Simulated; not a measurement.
A set of 12 reactions (group exchange), with CCSD(T)/CBS values in kJ/mol:

| reaction | ΔE |
| --- | --- |
| `CSCB(N)F` + `CO[SiH2]C` → `C[SiH2]OB(N)F` + `CCSC` | -175.0 |
| `CC(C)BO` + `CCCCC` → `CCCCCC(C)C` + `BO` | 28.7 |
| `BBCBI` + `C=C` → `C=CBI` + `BBC` | -3.6 |
| `C[O][Sc]([Cl])[O][SiH3]` + CH₄ → `[CH3][Sc]([Cl])[O][SiH3]` + CH₃OH | 209.7 |
| `F[SiH]([SiH3])[CH2][AlH2]` + `CSC(C)C` → `CS[SiH](F)[SiH3]` + `CC(C)[CH2][AlH2]` | -28.4 |
| `N[SiH2][CH2][GeH3]` + `S=CS` → `N[SiH2]C=S` + `S[CH2][GeH3]` | 53.7 |
| `O[SiH](Br)[O][AlH2]` + SiH₄ → `O[SiH]([SiH3])[O][AlH2]` + HBr | 125.0 |
| `BC([SiH3])C#C` + `[SiH3]S` → `[SiH3][SiH2]S` + `BCC#C` | 13.7 |
| `C[Si](O)(S)Cl` + SiH₄ → `C[Si](O)([SiH3])S` + HCl | 116.7 |
| `CCC(C)N` + BH₃ → `BCC(C)N` + CH₄ | -54.6 |
| `[SiH3]B[SiH3]` + `COCOC=O` → `COB[SiH3]` + `O=COC[SiH3]` | -192.0 |
| `CB[SiH2][SiH2][AlH2]` + `[F][AlH2]` → `[F][AlH][SiH2][SiH2][AlH2]` + `BC` | -77.5 |

Computed with an electronic-structure code on PBE0-D4/def2-TZVP structures; ΔE is electronic, products minus reactants. CCSD(T)/CBS is the MP2 limit (def2-TZVPP, def2-QZVPP) plus CCSD(T) − MP2 in def2-TZVPP, frozen cores. This one scheme is used for every species. DFT in def2-TZVPP. B3LYP here is the variant with VWN-RPA as its local correlation; programs differ in this. def2 core potentials past Kr. For Br, Ge, I, Sc outer-core shells are correlated without core-valence functions, which leaves a few kJ/mol of doubt a bond. Scalar relativity is left out up to krypton. One conformer a species, not always the lowest. Close contacts that the SMILES don't draw, and that count in the energies: Al···F 1.96 Å in `[F][AlH][SiH2][SiH2][AlH2]`.

**Question.** Give the mean, mean absolute and largest difference (level minus CCSD(T)/CBS, kJ/mol) for: r2SCAN-D4, PBE0-D4, B3LYP-D4, B2PLYP, PBE, r2SCAN, PBE0, B3LYP, MP2/def2-TZVPP, SCS-MP2/def2-TZVPP, CCSD(T)/def2-TZVPP, HF/CBS(def2), MP2/CBS(def2), CCSD/CBS(def2). (Estimate.)

**Answer.** The calculation gave: 
```
             level  mean  mean absolute  largest
         r2SCAN-D4   1.8            5.2     17.4
           PBE0-D4  -0.3            6.2     11.0
          B3LYP-D4   0.3            4.5      7.9
            B2PLYP   0.8            4.2     10.7
               PBE  -0.6            8.8    -16.3
            r2SCAN   1.7            5.5     17.0
              PBE0  -0.7            6.6     10.7
             B3LYP  -0.6            5.8     12.3
    MP2/def2-TZVPP   2.7            5.2     10.5
SCS-MP2/def2-TZVPP   2.1            4.6      8.4
CCSD(T)/def2-TZVPP   0.5            1.8      4.1
      HF/CBS(def2)   0.0           10.2    -22.4
     MP2/CBS(def2)   2.2            5.1     11.2
    CCSD/CBS(def2)  -0.6            1.8     -3.6
```

The largest T1 diagnostic in the set is 0.018, for `S=CS` (customary mark 0.02).

CCSD(T)/CBS is a level of theory with its own doubt, and the functionals carry their triple-zeta basis error, so these figures describe this set and don't rank the functionals.

Wall times of runs on species here (2 to 26 atoms): PBE0-D4/def2-TZVPP single point (46 runs), 0.2 to 13 s each on 2 to 6 threads, plus one NVIDIA H100 GPU for 6 of the runs; B3LYP-D4/def2-TZVPP single point (46 runs), 0.25 to 15 s each on 2 to 6 threads, plus one NVIDIA H100 GPU for 6 of the runs; CCSD(T)/def2-QZVPP single point (10 runs), 0.95 to 87 s each on 2 to 4 threads, plus one NVIDIA H100 GPU for 2 of the runs; MP2/def2-QZVPP single point (36 runs), 3.4 to 68 s each on 2 to 6 threads, plus one NVIDIA H100 GPU for 6 of the runs; CCSD(T)/def2-TZVPP single point (46 runs), 0.25 s to 27 min each on 2 to 6 threads, plus one NVIDIA H100 GPU for 6 of the runs; PBE0-D4/def2-TZVP vibrational analysis (33 runs), 1.5 s to 8.3 min each on 2 to 4 threads, plus one NVIDIA H100 GPU for 2 of the runs. They ran on various AMD EPYC, Arm Neoverse and Intel Xeon processors (where recorded). Some hosts and some GPUs were shared, and the program was a development build.
